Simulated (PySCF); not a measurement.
Input for PySCF:
```python
from pyscf import gto, scf, dft, solvent

mol = gto.Mole()
mol.atom = '''
    Ge    1.066874    0.250476    0.065170
    C    -0.498454   -0.965093    0.039776
    C    -1.757219   -0.218370    0.304445
    C    -2.690479    0.021740   -0.598947
    H     2.344781   -0.506037   -0.129344
    H     0.971741    1.281277   -1.011915
    H     1.169801    0.976638    1.368520
    H    -0.546002   -1.464183   -0.929163
    H    -0.347053   -1.728616    0.806427
    H    -1.871920    0.155174    1.315105
    H    -2.602961   -0.338345   -1.611509
    H    -3.581449    0.579200   -0.365189
'''
mol.basis = '6-31g'
mol.charge = 0
mol.spin = 0
mol.verbose = 4
mol.build()

mf = dft.RKS(mol)
mf.xc = 'b3lyp'
mf = mf.PCM()
mf.with_solvent.method = 'IEF-PCM'
mf.with_solvent.eps = 8.93
mf.with_solvent.lebedev_order = 11
mf.kernel()
```

Estimate the HOMO energy that PySCF with B3LYP/6-31G, IEF-PCM(dichloromethane) returns for this input.

-6.62 eV

Predict the dipole moment from B3LYP/6-31G, IEF-PCM(dichloromethane).

0.71 D

Give the nuclear repulsion energy at the level B3LYP/6-31G, IEF-PCM(dichloromethane).

249.1038 Eh

Predict the total energy from B3LYP/6-31G, IEF-PCM(dichloromethane).

-2195.763376 Ha

Predict the Mulliken (on the basis functions themselves) charges in atom order from B3LYP/6-31G, IEF-PCM(dichloromethane).

Ge1 0.34, C2 -0.54, C3 -0.04, C4 -0.32, H5 -0.07, H6 -0.06, H7 -0.06, H8 0.17, H9 0.18, H10 0.14, H11 0.13, H12 0.13

Roughly what does it cost on one core?

around 24 core-seconds (rough).
